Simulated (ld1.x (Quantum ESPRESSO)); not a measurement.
**PW91 ultrasoft dataset for Hf (Z = 72), scalar-relativistic all-electron reference.**

Input for ld1.x (Quantum ESPRESSO) 7.5:

```
&input
   title='Hf', zed=72., rel=1, dft='PW91', iswitch=3,
   config='[Xe] 4f14 5d2 6s1 6p0',
   nld=4, rlderiv=4.10, eminld=-4.0, emaxld=5.0, deld=0.02
 /
 &inputp
   pseudotype=3, tm=.true., lloc=-1, rcloc=1.05,
   nlcc=.true., rcore=1.30,
   which_augfun='PSQ', rmatch_augfun=0.75,
   file_pseudopw='Hf.UPF', file_wfcaegen='ae.wfc', file_wfcncgen='nc.wfc', file_beta='beta', file_chi='chi', file_wfcusgen='us.wfc'
 /
8
6S  1  0   1.00   0.00  1.85  2.55  0.0
6S  1  0   0.00  -0.50  1.85  2.55  0.0
6P  2  1   0.00   0.00  3.20  3.80  0.0
6P  2  1   0.00   3.45  3.20  3.80  0.0
5D  3  2   2.00   0.00  1.40  1.80  0.0
5D  3  2   0.00   4.50  1.40  1.80  0.0
4F  4  3  14.00   0.00  0.95  1.25  0.0
4F  4  3   0.00  -1.20  0.95  1.25  0.0
 &test
   configts(1)='4f14 5d2 6s1 6p0'
 /
```

Command:

```bash
ld1.x < Hf.in > Hf.out
```

The program printed (shortened: banner, matrices, multipoles, cross overlaps and the repeated all-electron block are left out):

```
Program LD1 v.7.5
     --------------------------- All-electron run ----------------------------

     Hf
     scalar relativistic calculation

     atomic number is 72.00
     dft =PW91   lsd =0 sic =0 latt =0  beta=0.20 tr2=1.0E-14
     Exchange-correlation= PW91
                           (   1   4   2   2   0   0   0)
     mesh =1271 r(mesh) =  99.31870 a.u. xmin = -7.00 dx = 0.01250
     1 Ry =  13.60569312 eV, c = 137.03599908

     n l     nl                  e(Ry)          e(Ha)          e(eV)
     1 0     1S 1( 2.00)     -4799.5419     -2399.7710    -65301.0942
     2 0     2S 1( 2.00)      -821.2370      -410.6185    -11173.4990
     2 1     2P 1( 6.00)      -721.1356      -360.5678     -9811.5497
     3 0     3S 1( 2.00)      -187.5130       -93.7565     -2551.2441
     3 1     3P 1( 6.00)      -157.6135       -78.8068     -2144.4412
     4 0     4S 1( 2.00)       -38.1821       -19.0911      -519.4945
     4 1     4P 1( 6.00)       -28.3742       -14.1871      -386.0509
     3 2     3D 1(10.00)      -122.2353       -61.1177     -1663.0966
     5 0     5S 1( 2.00)        -5.4403        -2.7201       -74.0188
     5 1     5P 1( 6.00)        -3.1295        -1.5647       -42.5790
     4 2     4D 1(10.00)       -15.7038        -7.8519      -213.6609
     4 3     4F 1(14.00)        -1.7520        -0.8760       -23.8372
     5 2     5D 1( 2.00)        -0.6816        -0.3408        -9.2739
     6 0     6S 1( 1.00)        -0.8109        -0.4055       -11.0332
     6 1     6P 1( 0.00)        -0.4708        -0.2354        -6.4049

     final scf error:  7.4E-16 reached in  38 iterations

     Etot =  -30158.983472 Ry,  -15079.491736 Ha, -410333.874022 eV

     Ekin =   33049.273341 Ry,   16524.636671 Ha,  449658.271016 eV
     Encl =  -74367.518192 Ry,  -37183.759096 Ha,-1011821.630838 eV
     Eh   =   11777.230873 Ry,    5888.615437 Ha,  160237.389103 eV
     Exc  =    -617.969495 Ry,    -308.984747 Ha,   -8407.903303 eV

     normalization and overlap integrals

     s(1S/1S) =  1.000000  <r> =   0.0190  <r2> =    0.0005  r(max) =   0.0120
     s(2S/2S) =  1.000000  <r> =   0.0804  <r2> =    0.0076  r(max) =   0.0679
     s(2P/2P) =  1.000000  <r> =   0.0717  <r2> =    0.0063  r(max) =   0.0556
     s(3S/3S) =  1.000000  <r> =   0.2086  <r2> =    0.0498  r(max) =   0.1917
     s(3P/3P) =  1.000000  <r> =   0.2085  <r2> =    0.0504  r(max) =   0.1893
     s(4S/4S) =  1.000000  <r> =   0.4682  <r2> =    0.2475  r(max) =   0.4375
     s(4P/4P) =  1.000000  <r> =   0.4976  <r2> =    0.2818  r(max) =   0.4599
     s(3D/3D) =  1.000000  <r> =   0.1890  <r2> =    0.0419  r(max) =   0.1550
     s(5S/5S) =  1.000000  <r> =   1.1349  <r2> =    1.4497  r(max) =   1.0109
     s(5P/5P) =  1.000000  <r> =   1.3416  <r2> =    2.0471  r(max) =   1.1599
     s(4D/4D) =  1.000000  <r> =   0.5351  <r2> =    0.3323  r(max) =   0.4716
     s(4F/4F) =  1.000000  <r> =   0.6770  <r2> =    0.5945  r(max) =   0.4542
     s(5D/5D) =  1.000000  <r> =   2.2731  <r2> =    6.2339  r(max) =   1.6667
     s(6S/6S) =  1.000000  <r> =   3.1964  <r2> =   11.5303  r(max) =   2.7825
     s(6P/6P) =  1.000000  <r> =   4.2342  <r2> =   20.2802  r(max) =   3.6177

     ------------------------ End of All-electron run ------------------------

     --------------------- Generating US pseudopotential ---------------------

      Generating local potential from pseudized AE potential:
      Matching radius rcloc =   1.0500

      Local pseudo, rcloc= 1.050 Estimated cut-off energy=    22.35 Ry

      Computing core charge for nlcc:

       r > 1.31 : true rho core
       r < 1.31 : rho core = a sin(br)/r    a=   8.69  b=   1.85

      Integrated core pseudo-charge :   9.79
      Wfc-us  6S rcutus= 2.581  Estimated cut-off energy=     6.45 Ry
      Wfc-us  6S rcutus= 2.581  Estimated cut-off energy=     6.83 Ry
      Wfc-us  6P rcutus= 3.756  Estimated cut-off energy=     5.36 Ry
      Wfc-us  6P rcutus= 3.756  Estimated cut-off energy=     6.66 Ry
      Wfc-us  5D rcutus= 1.819  Estimated cut-off energy=    33.78 Ry
      Wfc-us  5D rcutus= 1.819  Estimated cut-off energy=    59.15 Ry
      Wfc-us  4F rcutus= 1.250  Estimated cut-off energy=   102.83 Ry
      Wfc-us  4F rcutus= 1.250  Estimated cut-off energy=   117.37 Ry

     Q pseudized with Bessel functions
     Expected ecutrho=     934.8445 due to l1=  3   l2=  3

     ------------------- End of pseudopotential generation -------------------

     Computing logarithmic derivative in   4.12515
     Computing logarithmic derivative in   4.12515
     Computing the partial wave expansion
     R is outside the sphere for l=    0 j= 0.00
     R is outside the sphere for l=    0 j= 0.00
     R is outside the sphere for l=    1 j= 0.00
     R is outside the sphere for l=    1 j= 0.00
     R is outside the sphere for l=    2 j= 0.00
     R is outside the sphere for l=    2 j= 0.00
     R is outside the sphere for l=    3 j= 0.00
     R is outside the sphere for l=    3 j= 0.00

     ---------------------- Testing the pseudopotential ----------------------

     Hf
     scalar relativistic calculation

     atomic number is 72.00   valence charge is 18.00
     dft =PW91   lsd =0 sic =0 latt =0  beta=0.20 tr2=1.0E-14
     mesh =1271 r(mesh) =  99.31870 xmin = -7.00 dx = 0.01250

     n l     nl             e AE (Ry)        e PS (Ry)    De AE-PS (Ry)
     4 3     4F   1(14.00)       -1.75200       -1.75200        0.00000
     3 2     5D   1( 2.00)       -0.68162       -0.68162       -0.00000
     1 0     6S   1( 1.00)       -0.81093       -0.81093        0.00000
     2 1     6P   1( 0.00)       -0.47075       -0.47076        0.00000

     eps = 2.3E-15  iter =  4

     Etot =  -30158.983472 Ry,  -15079.491736 Ha, -410333.874022 eV
     Etotps =  -345.204915 Ry,    -172.602458 Ha,   -4696.752140 eV

     Ekin =      88.129510 Ry,      44.064755 Ha,    1199.063062 eV
     Encl =    -994.922907 Ry,    -497.461454 Ha,  -13536.615756 eV
     Ehrt =     314.483469 Ry,     157.241735 Ha,    4278.765575 eV
     Ecxc =     -56.297219 Ry,     -28.148609 Ha,    -765.962682 eV
     (Ecc =     -12.407868 Ry,      -6.203934 Ha,    -168.817638 eV)
     Epseu=     303.402232 Ry,     151.701116 Ha,    4127.997661 eV

     ---------------------- End of pseudopotential test ----------------------
```

Note: ghost states, extra bound levels that the all-electron valence spectrum of the same l lacks: s at -400.9 eV, s at -37.0 eV (p not tested). A true bound ghost makes a file unfit for plane-wave use. Its overlap operator is not positive definite in a basis up to 400 Ry (lowest eigenvalue p -0.34), so the file is unfit for use: the generalised eigenproblem breaks down once the basis is large enough, and its test numbers describe a broken file.

Generation and configuration tests took about 1.7 s on one core of a shared server CPU.

Transferability test of the new file with ld1.x, input:

```
&input
   title='Hf', zed=72., rel=1, dft='PW91', iswitch=2,
   config='[Xe] 4f14 5d2 6s1 6p0'
 /
 &test
   file_pseudo='Hf.UPF', nconf=8,
   configts(1)='4f14 5d2 6s1 6p0',
   configts(2)='4f14 5d2 6s2 6p0',
   configts(3)='4f14 5d2 6s0 6p0',
   configts(4)='4f14 5d1 6s0 6p0',
   configts(5)='4f14 5d2 6s1 6p1',
   configts(6)='4f14 5d2.5 6s1.5 6p0',
   configts(7)='4f14 5d2 6s0 6p2',
   configts(8)='4f14 5d2 6s0 6p1'
 /
```

```bash
ld1.x < Hf.test.in > Hf.test.out
```

Pseudopotential blocks of its output, shortened (energy terms left out):

```
     ---------------------- Testing the pseudopotential ----------------------

     n l     nl             e AE (Ry)        e PS (Ry)    De AE-PS (Ry)
     4 3     4F   1(14.00)       -1.75200       -1.75200        0.00000
     3 2     5D   1( 2.00)       -0.68162       -0.68162       -0.00000
     1 0     6S   1( 1.00)       -0.81093       -0.81093        0.00000
     2 1     6P   1( 0.00)       -0.47075       -0.47076        0.00000

     eps = 3.4E-15  iter =  4

     Etot =  -30158.983472 Ry,  -15079.491736 Ha, -410333.874022 eV
     Etotps =  -345.204915 Ry,    -172.602458 Ha,   -4696.752142 eV

     ---------------------- End of pseudopotential test ----------------------
```

The test run then stopped with an error in chargeps: “negative rho”.
